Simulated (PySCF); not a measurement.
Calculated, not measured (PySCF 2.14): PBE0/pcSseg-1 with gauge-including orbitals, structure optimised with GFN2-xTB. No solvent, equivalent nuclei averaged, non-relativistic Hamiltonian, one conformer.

δ = σ(ref) − σ, references computed at the same level: 1H (σ = 31.72 ppm) and 13C (σ = 186.93 ppm) against TMS. Shifts are as computed. Against solution values, carbons near 30 ppm lie about +3 ppm off and those near 130 ppm about +5 ppm; carbons on Cl a further +6 ppm. Of 1211 compounds with measured shifts, 218 miss one by over three times the rms of a fit or turn the order of signals round; such compounds aren't used in these exercises. Carbons bonded to Cl come out too deshielded.

Question: Order these molecules by the shift of their most shielded carbon-bound hydrogen, lowest δ first.
A. CN(C)c1ccoc1
B. [SiH3]OCCCl
C. CC(C)OC(C)C

Answer: C (1.12 ppm, hydrogen on a methyl carbon), A (2.73 ppm, hydrogen on a methyl carbon bonded to N), B (3.75 ppm, hydrogen on an sp3 CH2 bonded to Cl).

Question: Order these molecules by the shift of their most deshielded carbon-bound hydrogen, lowest δ first.
A. CCc1ccpcp1
B. CN(C)c1ccoc1
C. CCOCC(C)C

Answer: C (3.87 ppm, hydrogen on an sp3 CH2 bonded to O), B (7.33 ppm, hydrogen on an aromatic CH next to the ring oxygen), A (10.96 ppm, hydrogen on an aromatic CH).

Question: How many 13C and 1H signals does each give (equivalence by symmetry and fast rotation, but not about amide C–N or C=N bonds)? `CN(C)c1ccoc1`, `CCOCC(C)C`, `[SiH3]OCCCl`, `CCc1ccpcp1`, `CC(C)OC(C)C`

Answer: CN(C)c1ccoc1: 5 C, 4 H; CCOCC(C)C: 5 C, 5 H; [SiH3]OCCCl: 2 C, 3 H; CCc1ccpcp1: 6 C, 5 H; CC(C)OC(C)C: 2 C, 2 H.

Timing: 5 timed runs behind this (PBE0/pcSseg-1 NMR shielding; inputs of 12 to 21 atoms) took 18 to 50 s of wall time each (median 26 s), on one thread (processor not recorded).
